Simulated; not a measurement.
Consider the substitution at a C–Si bond: `CCC[SiH2]Cl` + NH₃ → `CCCN` + `[SiH3]Cl`.

Program: an electronic-structure code. Geometries: PBE0-D4/def2-TZVP. ΔE: electronic, gas phase. CCSD(T)/CBS adds triple-zeta CCSD(T) − MP2 to the extrapolated MP2 energy (def2 sets, frozen cores). This one scheme is used for every species. DFT in def2-TZVPP. Each species was taken in one conformer, which may not be the lowest.

```
          level  ΔE (kJ/mol)
         PBE-D4         76.4
        PBE0-D4         76.7
        ωB97X-V         72.2
        ωB97M-V         77.0
         r2SCAN         76.3
CCSD/def2-TZVPP         73.0
  HF/def2-QZVPP         60.0
   HF/CBS(def2)         60.0
```

**Question.** What does CCSD(T)/CBS give? (Best estimate.)

**Answer.** The calculation gave: +78.5 kJ/mol. The listed levels differ from it by -2.1, -1.8, -6.3, -1.5, -2.2, -5.5, -18.5, -18.5 kJ/mol.

Largest T1 diagnostic among the species: 0.009.

The D4 term adds +7.7 kJ/mol with B3LYP and +4.5 kJ/mol with PBE0; it sums over pairs of atoms, weighted by their polarisabilities, and B3LYP, whose exchange is more repulsive, gets the larger term. In def2-TZVPP, CCSD(T) changes the Hartree–Fock value by +14.9 kJ/mol (the triples alone add +1.9 kJ/mol) and MP2 changes it by +21.1 kJ/mol.

B3LYP here is the variant with VWN-RPA as its local correlation; programs differ in this.

CCSD(T)/CBS has its own doubt, a few kJ/mol and more with outer-core shells, so smaller differences from it don't rank the levels.

Wall times of runs on species here (4 to 14 atoms): PBE-D4/def2-TZVPP single point (4 runs), 1.1 to 3.5 s each; wB97X-V/def2-TZVPP single point (4 runs), 1.9 to 11 s each; PBE0-D4/def2-TZVP vibrational analysis (3 runs), 7.5 s to 1.7 min each; CCSD(T)/def2-TZVPP single point (4 runs), 1.6 s to 13 min each. They ran on 2 to 4 threads of various AMD EPYC and Arm Neoverse processors (where recorded). Some hosts were shared, so the times are rough. The program was a development build.
